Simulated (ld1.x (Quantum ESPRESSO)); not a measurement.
**What the settings do to the TM potential of Po**

Base potential:

polonium, norm-conserving Troullier–Martins (Kleinman–Bylander form), made with ld1.x (Quantum ESPRESSO) 7.5 (PBEsol, fully relativistic). Core [Xe] 4f14 5d10, reference 6s2 6p3 (charge +1). Waves: 6s (bound): rc 1.70 bohr; 6p (bound): rc 1.75 bohr; 6d channel at 0.35 Ry: rc 1.65 bohr. Local part: all-electron potential smoothed inside 1.60 bohr (lloc = -1). Core correction: a·sin(br)/r model core inside 1.40 bohr.

Open shells are filled in proportion to 2j + 1 (rel_dist='average').

Cutoffs, loose and tight: the cutoffs (Ry, on a coarse ladder) from which the occupation-weighted sum of valence levels, in a spherical-Bessel basis at the reference potential, stays within 10 and 1 mRy of its value at 400 Ry. They do not see the model core or the augmentation charge, which bear on the density cutoff. Test errors are all-electron minus pseudo excitation energies from the reference, over the configurations 6s2 6p4; 6s2 6p2; 6s2 6p1; 6s0 6p6; 6s1 6p5; 6s1 6p4; 6s2 6p3.5. A dash means not determined; rows that change the core or the reference have their own tests. The largest error is taken over the tests solved by every variant that gives reliable tests at all: 6s0 6p6; 6s1 6p4; 6s1 6p5; 6s2 6p2.

A true bound ghost makes a file unfit for plane-wave use even where its test errors are small: the radial tests pick states by their node count and pass the ghost by. Where a test does run into it, the solver fails or the error is huge.

Cutoffs are not given where the Bessel-basis levels miss the radial ones by over 6 mRy, ghosts where they miss by over 20 mRy; a channel whose overlap is not positive is not tested.

```tsv
change	outcome	cutoff, loose	cutoff, tight	bound ghosts	largest test error (meV)
base	generated	40 Ry	90 Ry	s, d3/2, d5/2, p3/2, p1/2	-54
reference 6s2 6p4	generated	40 Ry	90 Ry	s, d3/2, d5/2, p3/2, p1/2	-482
wave 6d channel at 0.35 Ry: rc 1.65 bohr becomes 6d channel at 0.35 Ry: rc 1.30 bohr	generated	40 Ry	90 Ry	s, d5/2, d3/2, p3/2, p1/2	-54
core correction a·sin(br)/r model core inside 1.82 bohr	generated	40 Ry	90 Ry	s, d3/2, d5/2, p3/2, p1/2	-41
wave 6s (bound): rc 1.70 bohr becomes 6s (bound): rc 1.04 bohr	failed: run_pseudo: Errors in PS-KS equation	–	–	–	–
local potential the d channel	failed: run_pseudo: Errors in PS-KS equation	–	–	–	–
type ultrasoft; waves now 6s (bound): rcut 1.50, rcutus 1.70 bohr; 6s channel at 0.4 Ry: rcut 1.50, rcutus 1.70 bohr; 6p (bound): rcut 1.50, rcutus 1.75 bohr; 6p channel at 1.05 Ry: rcut 1.50, rcutus 1.75 bohr; 6d channel at 0.35 Ry: rcut 1.45, rcutus 1.65 bohr; local potential all-electron potential smoothed inside 1.25 bohr (lloc = -1); augmentation PSQ, radius 1.10 bohr	failed: chargeps: negative rho	–	–	–	–
wave 6d channel at 0.35 Ry: rc 1.65 bohr becomes 6d channel at 0.68 Ry: rc 1.65 bohr	generated	40 Ry	90 Ry	s, d3/2, d5/2, p3/2, p1/2	-54
wave 6p (bound): rc 1.75 bohr becomes 6p (bound): rc 1.94 bohr	generated	30 Ry	60 Ry	s, d3/2, d5/2, p3/2, p1/2	-69
scalar-relativistic	generated	40 Ry	90 Ry	s, d, p	-156
```

**Question.** What comes out with this change to the base: all radii but the core radius scaled by about 1.09 (s 1.86, p 1.90, d 1.80 bohr); local potential all-electron potential smoothed inside 1.74 bohr (lloc = -1)?

**Answer.** outcome: generated; cutoff, loose: 30 Ry; cutoff, tight: 55 Ry; bound ghosts: d3/2, d5/2, s, p3/2; largest test error (meV): -33.

**Question.** What comes out with this change to the base: core [Xe], valence charge 30; reference 4f14 5d10 6s2 6p4; waves now 6s (bound): rc 1.70 bohr; 6p (bound): rc 2.50 bohr; 5d (bound): rc 1.10 bohr; 4f (bound): rc 0.60 bohr; local potential all-electron potential smoothed inside 0.50 bohr (lloc = -1); core correction none?

**Answer.** outcome: generated; bound ghosts: s, p3/2, p1/2, d5/2, d3/2; largest test error (meV): +32.

**Question.** What comes out with this change to the base: local potential all-electron potential smoothed inside 1.24 bohr (lloc = -1)?

**Answer.** outcome: generated; cutoff, loose: 40 Ry; cutoff, tight: 90 Ry; bound ghosts: s, d3/2, p1/2, d5/2, p3/2; largest test error (meV): -52.

Run times: 13 timed runs behind this (3 unconverged or failed) lasted 0.25 to 9.4 s of wall time each (median 2.1 s), on one thread (processor not recorded).
